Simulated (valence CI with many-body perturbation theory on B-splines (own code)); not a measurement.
**Level structure of No¹⁹⁺**

Computed by relativistic CI+MBPT: five valence electrons over a frozen Dirac-Fock core [Xe] 4f14 5d10, a basis of 7 s, 7 p, 7 d, 7 f, 4 g, 2 h functions for each j, with the one-electron correlation potential Σ1 (screened to all orders), the two-electron term Σ2, the three-electron term Σ3, Breit, model QED; selected single and double excitations, second order for the rest, scaled by the run's own slope (own B-spline code, finite nucleus).

No measured levels were compared; by estimate terms of the open shell hold to a few per cent of their energy, and close levels can change places; configurations with another count of f electrons can be misplaced by thousands of cm⁻¹. Among the levels kept, up to 1200 cm⁻¹ of a level comes from second order outside the variational space, and about a tenth of that is noise between levels of different J, which matters for small intervals.

Levels 46 to 90 of 219, with energies above the lowest level, (5f5/2^3 6s^2) J=9/2. "Leading %" is the weight of the configuration and term that name the level; weights of strongly mixed levels are sums over their largest components and can fall short. In the jj column 3d3/2^4 stands for four electrons in 3d with j = 3/2.

```tsv
No.	Configuration	Term	J	E (eV)	Leading %	Second component	g	Leading jj
46	5f2 6s2 6p	4G°	7/2	15.466	34	17 % 5f2 6s2 6p 4F°	1.046	5f5/2 5f7/2 6s^2 6p1/2 (92 %)
47	5f2 6s2 6p	4F°	5/2	16.011	29	19 % 5f2 6s2 6p 4D°	1.115	5f5/2 5f7/2 6s^2 6p1/2 (83 %)
48	5f2 6s2 6p	2H°	9/2	16.632	29	14 % 5f2 6s2 6p 4G°	1.049	5f5/2 5f7/2 6s^2 6p1/2 (94 %)
49	5f2 6s2 6p	4D°	1/2	16.767	43	33 % 5f2 6s2 6p 2P°	0.726	5f5/2^2 6s^2 6p1/2 (90 %)
50	5f2 6s2 6p	2F°	7/2	17.056	34	20 % 5f2 6s2 6p 4D°	1.107	5f5/2 5f7/2 6s^2 6p1/2 (92 %)
51	5f2 6s2 6p	2I°	13/2	17.505	37	30 % 5f2 6s2 6p 2K°	1.061	5f5/2 5f7/2 6s^2 6p1/2 (80 %)
52	5f2 6s2 6p	2D°	3/2	17.674	28	26 % 5f2 6s2 6p 4D°	1.207	5f5/2 5f7/2 6s^2 6p1/2 (88 %)
53	5f2 6s2 6p	4G°	11/2	18.012	45	31 % 5f2 6s2 6p 2H°	1.164	5f5/2 5f7/2 6s^2 6p1/2 (55 %)
54	5f2 6s2 6p	4P°	1/2	18.292	45	30 % 5f2 6s2 6p 4D°	1.688	5f5/2 5f7/2 6s^2 6p1/2 (98 %)
55	5f3 6s2	2F°	5/2	18.446	30	18 % 5f2 6s2 6p 2F°	1.004	5f5/2 5f7/2 6s^2 6p1/2 (61 %)
56	5f3 6s2	2F°	7/2	19.126	68	17 % 5f3 6s2 2G°	1.119	5f7/2^3 6s^2 (67 %)
57	5f3 6s2	2F°	5/2	19.403	62	6 % 5f2 6s2 6p 4D°	0.959	5f5/2 5f7/2^2 6s^2 (44 %)
58	5f2 6s2 6p	2F°	7/2	20.030	32	29 % 5f2 6s2 6p 4D°	1.181	5f7/2^2 6s^2 6p1/2 (94 %)
59	5f2 6s2 6p	4D°	3/2	20.148	37	24 % 5f2 6s2 6p 2P°	1.302	5f5/2 5f7/2 6s^2 6p1/2 (93 %)
60	5f2 6s2 6p	2H°	11/2	20.525	46	34 % 5f2 6s2 6p 2I°	1.053	5f7/2^2 6s^2 6p1/2 (56 %)
61	5f2 6s2 6p	2G°	9/2	20.762	33	29 % 5f2 6s2 6p 2H°	1.083	5f7/2^2 6s^2 6p1/2 (96 %)
62	5f2 6s2 6p	2K°	13/2	21.039	37	33 % 5f2 6s2 6p 2I°	1.047	5f7/2^2 6s^2 6p1/2 (79 %)
63	5f4 6s	6I	7/2	21.629	70	24 % 5f4 6s 4H	0.524	5f5/2^4 6s (71 %)
64	5f2 6s2 6p	2P°	3/2	22.471	29	22 % 5f2 6s2 6p 4P°	1.390	5f7/2^2 6s^2 6p1/2 (94 %)
65	5f4 6s	6I	9/2	22.764	62	19 % 5f4 6s 4H	0.880	5f5/2^4 6s (52 %)
66	5f2 6s2 6p	2F°	5/2	22.858	34	20 % 5f2 6s2 6p 2D°	1.114	5f7/2^2 6s^2 6p1/2 (91 %)
67	5f4 6s	4F	3/2	24.046	34	21 % 5f4 6s 6G	0.594	5f5/2^4 6s (80 %)
68	5f4 6s	6F	5/2	24.468	24	20 % 5f4 6s 4F	1.200	5f5/2^4 6s (75 %)
69	5f4 6s	6I	11/2	24.500	80	10 % 5f4 6s 4H	1.037	5f5/2^3 5f7/2 6s (74 %)
70	5f4 6s	6F	1/2	25.488	75	22 % 5f4 6s 4D	-0.482	5f5/2^3 5f7/2 6s (89 %)
71	5f4 6s	6I	9/2	25.538	24	14 % 5f4 6s 2H	1.015	5f5/2^3 5f7/2 6s (45 %)
72	5f 6s2 6p2	2F°	5/2	25.670	38	30 % 5f 6s2 6p2 4G°	0.855	5f5/2 6s^2 6p1/2^2 (93 %)
73	5f4 6s	6I	13/2	25.763	69	17 % 5f4 6s 4K	1.111	5f5/2^3 5f7/2 6s (53 %)
74	5f4 6s	4G	7/2	26.029	28	20 % 5f4 6s 6F	1.033	5f5/2^3 5f7/2 6s (74 %)
75	5f4 6s	6F	3/2	26.036	41	32 % 5f4 6s 6G	0.670	5f5/2^3 5f7/2 6s (84 %)
76	5f4 6s	6G	5/2	26.367	47	20 % 5f4 6s 4G	0.909	5f5/2^3 5f7/2 6s (88 %)
77	5f4 6s	6I	15/2	26.618	45	31 % 5f4 6s 4K	1.135	5f5/2^3 5f7/2 6s (61 %)
78	5f4 6s	6F	7/2	26.684	38	23 % 5f4 6s 6G	1.259	5f5/2^3 5f7/2 6s (78 %)
79	5f4 6s	6S	5/2	26.966	43	27 % 5f4 6s 4P	1.643	5f5/2^3 5f7/2 6s (75 %)
80	5f4 6s	4I	9/2	27.088	47	16 % 5f4 6s 6F	0.992	5f5/2^3 5f7/2 6s (89 %)
81	5f4 6s	4K	11/2	27.285	50	23 % 5f4 6s 4I	0.920	5f5/2^3 5f7/2 6s (86 %)
82	5f4 6s	4K	17/2	27.358	35	30 % 5f4 6s 6I	1.161	5f5/2^3 5f7/2 6s (65 %)
83	5f2 6s2 6p	2P°	1/2	27.358	83	11 % 5f2 6s2 6p 4D°	0.662	5f7/2^2 6s^2 6p1/2 (90 %)
84	5f4 6s	4L	13/2	27.820	47	20 % 5f4 6s 4K	0.915	5f5/2^3 5f7/2 6s (74 %)
85	5f4 6s	6G	7/2	27.964	26	25 % 5f4 6s 2G	0.935	5f5/2^3 5f7/2 6s (59 %)
86	5f4 6s	4G	11/2	28.053	26	25 % 5f4 6s 6F	1.201	5f5/2^3 5f7/2 6s (56 %)
87	5f4 6s	6D	1/2	28.068	53	37 % 5f4 6s 4P	2.894	5f5/2^4 6s (67 %)
88	5f4 6s	4M	15/2	28.174	43	18 % 5f4 6s 2L	0.945	5f5/2^3 5f7/2 6s (80 %)
89	5f4 6s	4F	3/2	28.297	33	32 % 5f4 6s 2D	0.574	5f5/2^3 5f7/2 6s (75 %)
90	5f4 6s	4G	5/2	28.338	49	18 % 5f4 6s 4F	0.853	5f5/2^3 5f7/2 6s (77 %)
```

Where two levels of one J and parity lie close, their mixing, g and order are uncertain.

Timing: the calculation behind this needed 29 min (wall time) on one thread of Intel Xeon at 2.3 GHz. The host was shared, so the time is rough.
